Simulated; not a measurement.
Mn(bpy)Cl2 (C10H8Cl2MnN2), relaxed as a quartet with UKS PBE-D4/def2-SVP, starting from the PBE-D4/def2-SVP geometry of the neutral sextet. Force threshold 0.03 eV/Å.

The charge 0 quartet is spin-contaminated (final ⟨S²⟩ up to 4.19, 3.75 for a pure state). At PBE-D4/def2-SVP a sextet of charge 0 lies 0.17 eV below the quartet, each at its own geometry.

Start:

```xyz
23

Mn   -0.924   -2.262   -0.599
N     0.690   -0.902   -1.058
C     1.750   -1.263   -1.809
C     2.902   -0.478   -1.903
C     2.969    0.711   -1.155
C     1.888    1.067   -0.344
C     0.749    0.239   -0.315
C    -0.445    0.507    0.512
C    -0.734    1.758    1.092
C    -1.900    1.905    1.848
C    -2.767    0.807    1.991
C    -2.428   -0.398    1.369
N    -1.285   -0.553    0.672
H     1.658   -2.233   -2.324
H     3.735   -0.800   -2.544
H     3.867    1.346   -1.191
H     1.935    1.968    0.283
H    -0.063    2.613    0.931
H    -2.143    2.874    2.309
H    -3.700    0.884    2.567
H    -3.092   -1.277    1.394
Cl    0.377   -4.080   -0.388
Cl   -3.039   -2.434   -1.337
```

Problem. Estimate the energy that the relaxation releases and the steps that it takes.

Solution. 0.76 eV, in 8 steps; 34 s on 2 threads of AMD EPYC 7R13 on a shared host and a share (18 GiB) of an NVIDIA H100 80GB HBM3. No frequencies were taken in this run, so the end may be a saddle point.

Problem. Does the start keep its bonding and symmetry?

Solution. By distances, no bond broke or formed. The bond that changes most is Mn1–N13, from 2.16 to 1.99 Å (atoms count from 1). Point group C2 at the start, C2 at the end, both within 0.05 Å.

Problem. Predict the relaxed structure.

Solution. 
```xyz
23

Mn   -0.857   -2.097   -0.556
N     0.774   -0.997   -0.828
C     1.848   -1.369   -1.584
C     2.925   -0.526   -1.819
C     2.925    0.773   -1.256
C     1.839    1.163   -0.480
C     0.764    0.272   -0.272
C    -0.425    0.556    0.491
C    -0.659    1.727    1.245
C    -1.845    1.871    1.957
C    -2.802    0.829    1.899
C    -2.530   -0.302    1.141
N    -1.369   -0.458    0.443
H     1.805   -2.397   -1.973
H     3.763   -0.885   -2.434
H     3.764    1.462   -1.429
H     1.803    2.166   -0.032
H     0.109    2.513    1.272
H    -2.033    2.776    2.552
H    -3.757    0.898    2.437
H    -3.246   -1.131    1.039
Cl    0.129   -3.986   -1.131
Cl   -2.925   -2.857   -0.682
```
Bond lengths: 9 × C–C 1.39 to 1.44 Å; 4 × C–N 1.36 to 1.39 Å; 2 × Mn–N 1.99 Å; 2 × Cl–Mn 2.21 Å; 8 × C–H 1.10 Å.
